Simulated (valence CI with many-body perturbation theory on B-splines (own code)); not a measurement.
**Forbidden lines of Bh XXXV**

Method: valence CI with perturbative core correlation (CI+MBPT): five valence electrons over a frozen Dirac-Fock core [Xe] 4f14, radial functions for each j: 7 s, 7 p, 8 d, 6 f, 4 g, 1 h, with the one-electron correlation potential Σ1, the two-electron term Σ2, the three-electron term Σ3, Breit, model QED; selected CI, second order for the rest (own B-spline code, finite nucleus).

The last digits are not significant, and no measured levels were compared; by estimate large intervals hold to a few tenths of a per cent, small ones and those within an open d or f shell to about a per cent. The list stops below the first excitations out of the core. Only levels of the ground parity were solved; by the run's estimate the other parity begins above the list, which can be wrong where configurations are misplaced.

Lines 51 to 100 of 120 in falling wavelength, among levels below 943050 cm⁻¹, chosen from the decays that carry over 1 % of a level's rate. Wavelengths and rates use the calculated energies. Electric multipoles are in the length gauge, E1 and E2 with the static RPA response of the core. Weak lines are less certain than strong ones. Lines between different terms over intervals too small for the method are left out, as are lines whose strength nearly cancels. The highest levels of a list are the least certain.

Levels are named by their leading jj configuration (3d3/2^4 stands for four electrons in 3d with j = 3/2), which in mixed levels can hold well under half, so a name can repeat and another be missing. Letters in brackets count levels of one name in rising energy.

| λ vac (nm) | Upper | Lower | Type | A (s⁻¹) | Branch % |
| --- | --- | --- | --- | --- | --- |
| 42.68 | (5d3/2 5d5/2^4) J=7/2 [a] | (5d3/2^2 5d5/2^3) J=5/2 [b] | M1 | 8.43e+04 | 16.0 |
| 42.63 | (5d3/2 5d5/2^4) J=5/2 [a] | (5d3/2^2 5d5/2^3) J=7/2 [a] | M1 | 1.23e+05 | 16.1 |
| 42.60 | (5d3/2 5d5/2^4) J=9/2 | (5d3/2^2 5d5/2^3) J=7/2 [b] | M1 | 4.95e+04 | 13.1 |
| 42.54 | (5d3/2^3 5d5/2^2) J=3/2 [a] | (5d3/2^4 5d5/2) J=5/2 | M1 | 2.56e+05 | 100.0 |
| 42.48 | (5d3/2^2 5d5/2^3) J=13/2 | (5d3/2^3 5d5/2^2) J=11/2 | M1 | 3.97e+04 | 99.0 |
| 41.88 | (5d3/2 5d5/2^4) J=9/2 | (5d3/2^2 5d5/2^3) J=9/2 [b] | M1 | 1.57e+05 | 41.7 |
| 41.76 | (5d3/2 5d5/2^4) J=3/2 [a] | (5d3/2^2 5d5/2^3) J=5/2 [b] | M1 | 7.23e+04 | 11.1 |
| 41.68 | (5d3/2^2 5d5/2^3) J=7/2 [b] | (5d3/2^3 5d5/2^2) J=5/2 [b] | M1 | 5.08e+03 | 5.1 |
| 41.60 | (5d3/2^2 5d5/2^3) J=3/2 [a] | (5d3/2^3 5d5/2^2) J=3/2 [a] | M1 | 2.34e+05 | 47.8 |
| 41.49 | (5d3/2 5d5/2^4) J=3/2 [a] | (5d3/2^2 5d5/2^3) J=3/2 [a] | M1 | 2.62e+05 | 40.2 |
| 41.42 | (5d3/2 5d5/2^4) J=5/2 [b] | (5d3/2^2 5d5/2^3) J=3/2 [b] | M1 | 8.83e+04 | 21.4 |
| 41.33 | (5d3/2^2 5d5/2^3) J=5/2 [b] | (5d3/2^3 5d5/2^2) J=3/2 [a] | M1 | 3.94e+04 | 14.2 |
| 41.23 | (5d3/2^2 5d5/2^3) J=5/2 [c] | (5d3/2^3 5d5/2^2) J=5/2 [b] | M1 | 9.38e+03 | 2.8 |
| 41.13 | (5d3/2^2 5d5/2^3) J=3/2 [b] | (5d3/2^3 5d5/2^2) J=5/2 [b] | M1 | 7.26e+04 | 54.4 |
| 40.99 | (5d3/2^2 5d5/2^3) J=9/2 [b] | (5d3/2^3 5d5/2^2) J=9/2 | M1 | 1.79e+05 | 56.6 |
| 40.85 | (5d3/2 5d5/2^4) J=11/2 | (5d3/2^2 5d5/2^3) J=13/2 | M1 | 5.65e+04 | 13.8 |
| 40.70 | (5d3/2^2 5d5/2^3) J=5/2 [b] | (5d3/2^3 5d5/2^2) J=7/2 [a] | M1 | 9.16e+04 | 33.0 |
| 40.46 | (5d3/2 5d5/2^4) J=3/2 [a] | (5d3/2^2 5d5/2^3) J=1/2 [a] | M1 | 1.86e+05 | 28.5 |
| 40.33 | (5d3/2^2 5d5/2^3) J=7/2 [b] | (5d3/2^3 5d5/2^2) J=9/2 | M1 | 5.44e+04 | 54.8 |
| 40.27 | (5d3/2^2 5d5/2^3) J=1/2 [b] | (5d3/2^3 5d5/2^2) J=1/2 | M1 | 1.17e+05 | 48.5 |
| 40.19 | (5d3/2^3 5d5/2^2) J=9/2 | (5d3/2^4 5d5/2) J=5/2 | E2 | 3.26e+02 | 86.0 |
| 40.05 | (5d3/2 5d5/2^4) J=7/2 [a] | (5d3/2^2 5d5/2^3) J=9/2 [a] | M1 | 1.69e+05 | 32.0 |
| 39.94 | (5d3/2^2 5d5/2^3) J=7/2 [a] | (5d3/2^3 5d5/2^2) J=5/2 [a] | M1 | 7.29e+04 | 24.6 |
| 39.91 | (5d3/2^2 5d5/2^3) J=7/2 [c] | (5d3/2^3 5d5/2^2) J=7/2 [b] | M1 | 6.80e+04 | 40.3 |
| 39.32 | (5d3/2^2 5d5/2^3) J=9/2 [b] | (5d3/2^3 5d5/2^2) J=11/2 | M1 | 5.77e+04 | 18.3 |
| 39.03 | (5d3/2 5d5/2^4) J=5/2 [a] | (5d3/2^2 5d5/2^3) J=5/2 [a] | M1 | 5.75e+05 | 75.1 |
| 38.93 | (5d3/2^3 5d5/2^2) J=5/2 [b] | (5d3/2^4 5d5/2) J=5/2 | M1 | 3.41e+03 | 58.7 |
| 38.93 | (5d3/2^3 5d5/2^2) J=5/2 [b] | (5d3/2^4 5d5/2) J=5/2 | E2 | 1.41e+03 | 24.4 |
| 38.91 | (5d3/2 5d5/2^4) J=11/2 | (5d3/2^2 5d5/2^3) J=9/2 [a] | M1 | 7.37e+04 | 18.0 |
| 38.87 | (5d3/2 5d5/2^4) J=7/2 [a] | (5d3/2^2 5d5/2^3) J=7/2 [a] | M1 | 1.46e+05 | 27.7 |
| 38.66 | (5d3/2^2 5d5/2^3) J=3/2 [c] | (5d3/2^3 5d5/2^2) J=3/2 [b] | M1 | 4.37e+04 | 44.3 |
| 38.48 | (5d3/2 5d5/2^4) J=11/2 | (5d3/2^2 5d5/2^3) J=11/2 | M1 | 2.34e+05 | 57.1 |
| 38.40 | (5d3/2^2 5d5/2^3) J=7/2 [c] | (5d3/2^3 5d5/2^2) J=5/2 [b] | M1 | 3.03e+04 | 18.0 |
| 38.26 | (5d3/2^2 5d5/2^3) J=9/2 [b] | (5d3/2^3 5d5/2^2) J=7/2 [a] | M1 | 4.94e+04 | 15.7 |
| 37.84 | (5d3/2^2 5d5/2^3) J=5/2 [c] | (5d3/2^3 5d5/2^2) J=3/2 [a] | M1 | 4.97e+04 | 14.7 |
| 37.83 | (5d3/2 5d5/2^4) J=5/2 [b] | (5d3/2^2 5d5/2^3) J=5/2 [b] | M1 | 1.19e+05 | 28.8 |
| 37.75 | (5d3/2^2 5d5/2^3) J=3/2 [b] | (5d3/2^3 5d5/2^2) J=3/2 [a] | M1 | 3.40e+04 | 25.5 |
| 37.68 | (5d3/2^2 5d5/2^3) J=7/2 [b] | (5d3/2^3 5d5/2^2) J=7/2 [a] | M1 | 3.52e+03 | 3.5 |
| 37.61 | (5d3/2^3 5d5/2^2) J=1/2 | (5d3/2^4 5d5/2) J=5/2 | E2 | 9.24e+02 | 63.3 |
| 37.60 | (5d3/2 5d5/2^4) J=5/2 [b] | (5d3/2^2 5d5/2^3) J=3/2 [a] | M1 | 3.92e+04 | 9.5 |
| 37.49 | (5d3/2^3 5d5/2^2) J=7/2 [b] | (5d3/2^4 5d5/2) J=5/2 | M1 | 4.46e+03 | 97.6 |
| 37.31 | (5d3/2^2 5d5/2^3) J=5/2 [c] | (5d3/2^3 5d5/2^2) J=7/2 [a] | M1 | 1.10e+05 | 32.5 |
| 37.25 | (5d3/2^2 5d5/2^3) J=7/2 [c] | (5d3/2^3 5d5/2^2) J=9/2 | M1 | 6.54e+04 | 38.8 |
| 37.06 | (5d3/2 5d5/2^4) J=9/2 | (5d3/2^2 5d5/2^3) J=9/2 [a] | M1 | 5.09e+03 | 1.4 |
| 37.01 | (5d3/2^2 5d5/2^3) J=9/2 [c] | (5d3/2^3 5d5/2^2) J=7/2 [b] | M1 | 7.00e+04 | 76.1 |
| 36.98 | (5d3/2^2 5d5/2^3) J=5/2 [d] | (5d3/2^3 5d5/2^2) J=3/2 [b] | M1 | 6.94e+04 | 43.9 |
| 36.81 | (5d3/2^2 5d5/2^3) J=3/2 [a] | (5d3/2^3 5d5/2^2) J=5/2 [a] | M1 | 1.32e+05 | 27.0 |
| 36.67 | (5d3/2 5d5/2^4) J=9/2 | (5d3/2^2 5d5/2^3) J=11/2 | M1 | 4.97e+04 | 13.2 |
| 36.59 | (5d3/2^2 5d5/2^3) J=5/2 [b] | (5d3/2^3 5d5/2^2) J=5/2 [a] | M1 | 3.11e+03 | 1.1 |
| 36.05 | (5d3/2 5d5/2^4) J=9/2 | (5d3/2^2 5d5/2^3) J=7/2 [a] | M1 | 7.33e+04 | 19.4 |

Run time: the run behind this took 5.2 min of wall time on one thread of Arm Neoverse V2. The host was shared with other jobs, which can slow a run.
